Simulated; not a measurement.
Minus the highest occupied eigenvalue as an estimate of the ionisation energy, Am20+ to Am39+. The LB94 potential has the -1/r tail that LDA and GGA lack but no energy functional. Method: Dirac Kohn-Sham, LB94 model potential, spin-unpolarised, spherical densities, finite nucleus; open shells fill j = l - 1/2 first; Fermi nuclear charge, rms radius 5.9048 fm; computed with a radial shooting solver on a logarithmic mesh with Libxc functionals.

| species | configuration | HOMO | -e(HOMO) (eV) | <r> (bohr) | IE, NIST (eV) | kind |
|---|---|---|---|---|---|---|
| Am20+ | [Xe] 4f14 5d7 | 5d5/2 | 513.28 | 0.762 | 511 | theory |
| Am21+ | [Xe] 4f14 5d6 | 5d5/2 | 543.45 | 0.754 | 541 | theory |
| Am22+ | [Xe] 4f14 5d5 | 5d5/2 | 574.07 | 0.746 | 571 | theory |
| Am23+ | [Xe] 4f14 5d4 | 5d3/2 | 618.77 | 0.721 | 616 | theory |
| Am24+ | [Xe] 4f14 5d3 | 5d3/2 | 650.93 | 0.714 | 646 | theory |
| Am25+ | [Xe] 4f14 5d2 | 5d3/2 | 683.54 | 0.708 | 680 | theory |
| Am26+ | [Xe] 4f14 5d1 | 5d3/2 | 716.61 | 0.701 | 711 | theory |
| Am27+ | [Xe] 4f14 | 5p3/2 | 860.73 | 0.664 | 870 | theory |
| Am28+ | [Kr] 4d10 4f14 5s2 5p5 | 5p3/2 | 896.05 | 0.659 | 900 | theory |
| Am29+ | [Kr] 4d10 4f14 5s2 5p4 | 5p3/2 | 931.77 | 0.654 | 940 | theory |
| Am30+ | [Kr] 4d10 4f14 5s2 5p3 | 5p3/2 | 967.92 | 0.649 | 980 | theory |
| Am31+ | [Kr] 4d10 4f14 5s2 5p2 | 5p1/2 | 1095.2 | 0.591 | 1090 | theory |
| Am32+ | [Kr] 4d10 4f14 5s2 5p1 | 5p1/2 | 1135.1 | 0.587 | 1130 | theory |
| Am33+ | [Kr] 4d10 4f14 5s2 | 5s1/2 | 1248.4 | 0.574 | 1240 | theory |
| Am34+ | [Kr] 4d10 4f14 5s1 | 5s1/2 | 1290.1 | 0.570 | 1280 | theory |
| Am35+ | [Kr] 4d10 4f14 | 4f7/2 | 1503.1 | 0.322 | 1410 | theory |
| Am36+ | [Kr] 4d10 4f13 | 4f7/2 | 1570.6 | 0.319 | 1490 | theory |
| Am37+ | [Kr] 4d10 4f12 | 4f7/2 | 1639.3 | 0.315 | 1570 | theory |
| Am38+ | [Kr] 4d10 4f11 | 4f7/2 | 1709.0 | 0.312 | 1650 | theory |
| Am39+ | [Kr] 4d10 4f10 | 4f7/2 | 1779.8 | 0.309 | 1730 | theory |

Reference values: NIST Atomic Spectra Database (exp. = measured, semi-emp. = semi-empirical, theory = theoretical value adopted there). Spin polarisation and multiplet splitting are left out.

Beside tabulated values, note that spin-unpolarised runs miss the spin-polarisation part of the exchange energy of open shells.

Time and hardware: 20 timed runs behind this took 0.09 to 0.12 s of wall time each (median 0.1 s), on one thread (processor not recorded).
